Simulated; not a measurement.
`[CH3][Sn]([Cl])([Cl])[Cl]` + `[CH3][Al]([SiH3])[Cl]` → `[CH3][Sn]([CH3])([Cl])[Cl]` + `[SiH3][Al]([Cl])[Cl]`  (redistribution)

Calculated with an electronic-structure code (gas phase, PBE0-D4/def2-TZVP geometries, no zero-point term in ΔE). CCSD(T)/CBS adds triple-zeta CCSD(T) − MP2 to the extrapolated MP2 energy (def2 sets, frozen cores). DFT in def2-TZVPP. B3LYP here is the variant with VWN-RPA as its local correlation; programs differ in this. def2 core potentials past Kr. For Sn outer-core shells are correlated without core-valence functions, which leaves a few kJ/mol of doubt a bond.

(1) Is it downhill or uphill in electronic energy at CCSD(T)/CBS, and by how much? (Best estimate.)

(2) What do these levels give: LDA (SPW92), PBE0-D4, B3LYP-D4, CAM-B3LYP-D4, ωB97X-V, PBE, revPBE, BLYP, B3LYP, LC-ωPBE, HF/def2-SVP, MP2/def2-QZVPP? (An estimate is asked.)

Largest T1 diagnostic among the species: 0.011.

## Answers

(1) The calculation gave: Downhill: ΔE = -73.4 kJ/mol.

(2) Computed: LDA (SPW92) -64.8, PBE0-D4 -66.4, B3LYP-D4 -66.0, CAM-B3LYP-D4 -68.2, ωB97X-V -68.9, PBE -62.8, revPBE -62.5, BLYP -62.8, B3LYP -65.8, LC-ωPBE -69.2, HF/def2-SVP -71.2, MP2/def2-QZVPP -77.1 kJ/mol.

Leaving LDA and LC-ωPBE aside and taking each functional with its dispersion term where it has one, the values, not all of them listed here, spread over 11.0 kJ/mol, from PBE-QIDH to B97M-V. From PBE to PBE0 (25 % exact exchange), in def2-TZVPP and without D4, ΔE moves by −3.5 kJ/mol.

Wall times of runs on species here (7 to 11 atoms): PBE0-D4/def2-TZVPP single point (4 runs), 1.9 to 7 s each on 2 to 4 threads, plus one NVIDIA H100 GPU for one of the runs; PBE0-D4/def2-TZVP vibrational analysis (4 runs), 76 s to 3.5 min each on 2 to 4 threads, plus one NVIDIA H100 GPU for one of the runs. They ran on AMD EPYC 7R13 or Intel Xeon Platinum 8488C (where recorded). Some hosts and some GPUs were shared, so the times are rough. The program was a development build.
